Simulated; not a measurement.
In(Cl)(OH)2(NH3) (ClH5InNO2), SMILES N.[OH][In]([OH])[Cl] (of its parts, which are bonded in the computed structure), neutral, multiplicity 1.

The structure is a stationary point at B3LYP-D3(BJ)/def2-SVP. The structure was generated by enumeration; whether it is a known compound was not checked. The def2 effective core potentials stand for the cores of In; spin–orbit coupling is left out. The values are those of a single conformer.

Two levels are set side by side: PBE/def2-SVPD and PBE0/def2-SVPD. Energy differences of separate SCF runs at the same geometry; the states with an electron removed or added have multiplicity 2 and 2. Differences are taken from unrounded values.

```tsv
quantity	PBE0
vertical ionisation energy (eV)	10.13
vertical singlet–triplet gap (eV)	4.88
```

Task: What does PBE give, and how far is it from PBE0? (An estimate is asked for; the answer gives what the named calculation found.)

Result: 
```csv
quantity,PBE,PBE minus PBE0
vertical ionisation energy (eV),9.50,-0.63
vertical singlet–triplet gap (eV),4.24,-0.64
```
